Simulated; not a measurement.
Gas-phase electronic energies from the program, PBE0-D4/def2-TZVP geometries. CBS: MP2 limit from def2 TZ/QZ plus the TZ coupled-cluster correction, frozen cores. This one scheme is used for every species. For Ge outer-core shells are correlated without core-valence functions, which leaves a few kJ/mol of doubt a bond. Scalar relativity is left out up to krypton. Each species was taken in one conformer, which may not be the lowest.

`C[SiH](C)[N]([GeH3])[SiH2][SiH3]` + `BN[SiH2]C` → `BN([SiH2]C)[SiH](C)C` + `[SiH3][SiH2][NH][GeH3]`  (ligand exchange at the Si–N bond)

`C[SiH](C)[N]([GeH3])[SiH2][SiH3]`:

```xyz
22

C     0.000   -0.533    2.820
Si    0.296    0.429    1.246
C     2.103    0.377    0.779
N    -0.679   -0.201   -0.050
Ge   -2.521   -0.040    0.081
Si   -0.065   -0.926   -1.495
Si    0.594    0.653   -3.100
H     0.585   -0.115    3.644
H    -1.052   -0.505    3.114
H     0.288   -1.580    2.694
H    -0.101    1.848    1.492
H     2.306    0.936   -0.137
H     2.693    0.830    1.581
H     2.458   -0.647    0.642
H    -3.067    0.564   -1.225
H    -3.152   -1.424    0.314
H    -2.810    0.888    1.272
H     1.074   -1.842   -1.203
H    -1.159   -1.750   -2.091
H    -0.553    1.539   -3.446
H     1.066   -0.014   -4.346
H     1.697    1.512   -2.587
```

`BN[SiH2]C`:

Z-matrix (Å, degrees):
```
Si
N 1 1.750
C 1 1.864 2 111.8
H 1 1.489 2 108.3 3 -120.2
H 1 1.483 2 106.7 3 121.6
B 2 1.397 1 126.8 3 -107.1
H 2 1.011 1 116.6 3 72.0
H 3 1.093 1 110.5 2 -178.9
H 3 1.092 1 110.8 2 61.1
H 3 1.093 1 111.1 2 -59.1
H 6 1.199 2 119.8 1 179.0
H 6 1.198 2 119.0 1 -0.9
```

`BN([SiH2]C)[SiH](C)C`:

Cartesian coordinates in Å:
```
B -2.045 0.433 0.984
N -0.895 0.109 0.244
Si -0.479 -1.595 0.134
C 0.262 -2.218 1.723
Si 0.110 1.346 -0.506
C -0.024 1.244 -2.364
C 1.882 1.124 0.040
H -2.698 -0.450 1.478
H -2.379 1.576 1.129
H -1.693 -2.374 -0.220
H 0.510 -1.740 -0.973
H -0.447 -2.101 2.547
H 0.520 -3.277 1.642
H 1.170 -1.663 1.972
H -0.405 2.656 -0.031
H 0.326 0.277 -2.734
H -1.060 1.377 -2.686
H 0.579 2.024 -2.836
H 1.968 1.189 1.128
H 2.514 1.903 -0.394
H 2.283 0.158 -0.278
```

`[SiH3][SiH2][NH][GeH3]`:

```xyz
13

Si    0.524   -0.518    2.469
Si   -0.620   -0.555    0.425
N    -0.022    0.685   -0.612
Ge    0.028    0.659   -2.452
H     1.958   -0.873    2.287
H    -0.086   -1.471    3.438
H     0.458    0.850    3.059
H    -0.402   -1.852   -0.274
H    -2.086   -0.462    0.708
H     0.096    1.602   -0.207
H    -1.282    1.192   -3.068
H     1.198    1.546   -2.910
H     0.238   -0.804   -2.864
```

```csv
species,CCSD(T)/CBS(def2) energy (Eh)
`C[SiH](C)[N]([GeH3])[SiH2][SiH3]`,-3083.26110
`BN[SiH2]C`,-411.50828
`BN([SiH2]C)[SiH](C)C`,-780.36303
`[SiH3][SiH2][NH][GeH3]`,-2714.39913
```

Question: Work out ΔE.

Answer: ΔE = (-780.36303) + (-2714.39913) − (-3083.26110) − (-411.50828) = 0.00722 Eh = +19.0 kJ/mol.

Largest T1 diagnostic among the species: 0.012.

Leaving LDA and LC-ωPBE aside and taking each functional with its dispersion term where it has one, the values, not all of them listed here, spread over 4.5 kJ/mol, from B2PLYP to BHLYP-D4. LDA lies +3.5 kJ/mol from PBE without D4. The D4 term adds +6.5 kJ/mol with B3LYP and +3.8 kJ/mol with PBE0; it sums over pairs of atoms, weighted by their polarisabilities, and B3LYP, whose exchange is more repulsive, gets the larger term.

B3LYP here is the variant with VWN-RPA as its local correlation; programs differ in this.

Wall times of runs on species here (12 to 22 atoms): PBE0-D4/def2-TZVP relaxation (4 runs), 16 to 52 s each on 2 to 4 threads, plus one NVIDIA H100 GPU for 2 of the runs; PBE0-D4/def2-TZVP vibrational analysis (2 runs), 79 s to 3.8 min each on 2 to 4 threads. They ran on AMD EPYC 7R13 or AMD EPYC 9R45 (where recorded). Some hosts and some GPUs were shared, and the program was a development build.
